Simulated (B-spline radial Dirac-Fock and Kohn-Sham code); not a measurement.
Internal conversion coefficients of Bk at 26.4 keV

Z = 97 (berkelium), transition energy 26.4 keV. Model: a Dirac-Hartree-Slater potential of the neutral atom with a Latter tail (no hole, which puts coefficients of high multipoles low close above an edge), finite nucleus with surface currents. Program: an atomic code on a B-spline grid. The K shell is not open to conversion at this energy. Subshells that would emit electrons below 1 keV are left out.

Input file task.json (cfg lists n, l and occupation; rrms is the nuclear radius in fm):

```json
{"items": [{
  "Z": 97,
  "q": 0,
  "cfg": [[1, 0, 2], [2, 0, 2], [2, 1, 6], [3, 0, 2], [3, 1, 6], [3, 2, 10], [4, 0, 2], [4, 1, 6], [4, 2, 10], [4, 3, 14], [5, 0, 2], [5, 1, 6], [5, 2, 10], [5, 3, 9], [6, 0, 2], [6, 1, 6], [7, 0, 2]],
  "A": 247,
  "rrms": 5.8153,
  "do": "conversion",
  "gamma": [26.4],
  "edges": {"L1": 25256.0, "L2": 24371.0, "L3": 19435.0, "M1": 6545.0, "M2": 6138.0, "M3": 4976.0, "M4": 4353.0, "M5": 4127.0, "N1": 1748.0, "N2": 1558.0, "N3": 1249.0, "N4": 955.0, "N5": 898.0, "N6": 511.0, "N7": 495.0, "O1": 399.0, "O2": 326.0, "O3": 237.0, "O4": 130.0, "O5": 117.0}
}]}
```

Command: `python xray2_run.py task.json out`

```
subshell  electron energy (keV)     E2      M2        M3        M4        M5
      L1                   1.14    142   22400    428000  2.00e+06  1.96e+06
      L2                   2.03   4720     861      5940     12500     14500
      L3                   6.96   4310   12800  5.11e+06  3.02e+08  6.13e+09
      M1                  19.85   43.8    6660    267000  7.15e+06  1.65e+08
      M2                  20.26   1280     388     11200    266000  5.93e+06
      M3                  21.42   1230    3860  1.79e+06  1.73e+08  8.99e+09
      M4                  22.05   20.3    75.7     20500  1.90e+06  1.11e+08
      M5                  22.27   11.7    2.86     46500  4.96e+07  8.75e+09
      N1                  24.65   13.3    1960     89200  2.93e+06  8.56e+07
      N2                  24.84    361     120      4130    123000  3.52e+06
      N3                  25.15    346    1100    528000  5.64e+07  3.40e+09
      N4                  25.45   6.19    24.5      7010    723000  4.83e+07
      N5                  25.50   3.32   0.902     15300  1.68e+07  3.23e+09
      N6                  25.89  0.105  0.0291      53.5     37500  7.47e+06
      N7                  25.90  0.116  0.0109      1.67     34400  6.74e+07
   total                         12700   51300  8.52e+06  6.36e+08  3.29e+10
```

Q: For a pure M3 transition, what fraction of decays emits a photon?

A: 1/(1 + α) = 1.17e-07 with the total α = 8.52e+06; the total includes the outer subshells that are not listed.

Values without a named source are computed, but for edge energies of neutral atoms, which are taken from tables.
